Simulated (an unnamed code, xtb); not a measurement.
One start relaxed at several levels (xtb for GFN2-xTB, else the unnamed code in def2-TZVP; the unnamed code runs unrestricted): CH3Cl2Si (intended: SMILES C[Si](Cl)Cl), torsions set: H5-C1-Si2-Cl3 = 120 deg.

```xyz
7

C      0.0718    -0.6516     0.6092
Si    -0.5749     0.4132    -0.8343
Cl     0.8281     0.5029    -2.3136
Cl    -0.9337     2.3106    -0.1833
H      0.1109    -0.0568     1.5202
H      1.0705    -1.0158     0.3979
H     -0.5727    -1.5023     0.8040
```
Charge 0, spin multiplicity 2.

The start has about Cs symmetry, which a relaxation tends to keep; saddle points are then followed down their imaginary modes, and whether a run stops on one can hang on numerical noise. Bonds are judged by distance (1.2 times the sum of covalent radii, 1.32 for bridging hydrogen, 1.5 where pieces are held stiffly; atoms across a flat four-ring of two O, N, S or halogen bridges, and doubly bridged s-block atoms, are not joined).

The multiplicity alone is fixed; the levels may sit in different spatial states.

| level | first stationary point | lowering from it (kcal/mol) | final structure | point group | Cl–Si bonds (Å) | C–Si bonds (Å) | C–H bonds (Å) | lowest mode (cm⁻¹) | rough cost (core-s, shared machine) |
|---|---|---|---|---|---|---|---|---|---|
| GFN2-xTB | first-order saddle, 110i cm⁻¹ | 0.7 | same bonds | Cs | 2.040 | 1.904 | 1.085 to 1.089 | 109 | - |
| PBE | minimum | 0.0 | same bonds | Cs | 2.078 | 1.880 | 1.098 to 1.101 | 147 | 300 |
| B3LYP (VWN5) | minimum | 0.0 | same bonds | Cs | 2.076 | 1.876 | 1.091 to 1.093 | 153 | 600 |

GFN2-xTB: This xTB method has no spin polarisation; the multiplicity only sets the occupations.
PBE, B3LYP (VWN5): At the end point <S²> = 0.75.
